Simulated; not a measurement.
Problem. The mean radii <r> (bohr) of the occupied orbitals of an atom or ion are listed with their occupations. Method: Dirac Kohn-Sham, PBE, spin-unpolarised, spherical densities, finite nucleus; Fermi nuclear charge, rms radius of each element as measured or else 0.836 A^(1/3) + 0.57 fm; computed with a radial shooting solver on a logarithmic mesh with Libxc functionals.

orbital  occ.      <r>
1s1/2       2  0.01052
2s1/2       2  0.04319
2p1/2       2  0.03386
2p3/2       4  0.04655
3s1/2       2   0.1139
3p1/2       2   0.1056
3p3/2       4   0.1282
3d3/2       4   0.1095
3d5/2       6   0.1158
4s1/2       2   0.2447
4p1/2       2   0.2404
4p3/2       4   0.2822
4d3/2       4   0.2741
4d5/2       6   0.2855
4f5/2       6   0.2655
4f7/2       8   0.2708
5s1/2       2   0.4883
5p1/2       2   0.4981
5p3/2       4   0.5824
5d3/2       4   0.6225
5d5/2       6   0.6490
6s1/2       2    1.026
6p1/2       2    1.106
5f5/2       6   0.7909
5f7/2       8   0.8109
6p3/2       4    1.340
6d3/2       3    1.739
7s1/2       2    2.365

Name the element and its charge. Open shells, if any, fill j = l - 1/2 first.

Solution. Z = 108, hassium, charge +3: Hs3+ in [Rn] 5f14 6d3 7s2. The 1s radius gives Z: for a bare nucleus <r> = (2 gamma + 1)/(2Z) with gamma = sqrt(1 - (Z/c)^2), 0.01033 bohr for Z = 108, and screening makes it slightly larger (0.01052 here). The occupations add up to 105, and the charge is Z minus that.

Cost: the calculation behind this took 0.2 s (wall time) on one thread of Arm Neoverse V2. The host was shared with other jobs, which can slow a run.
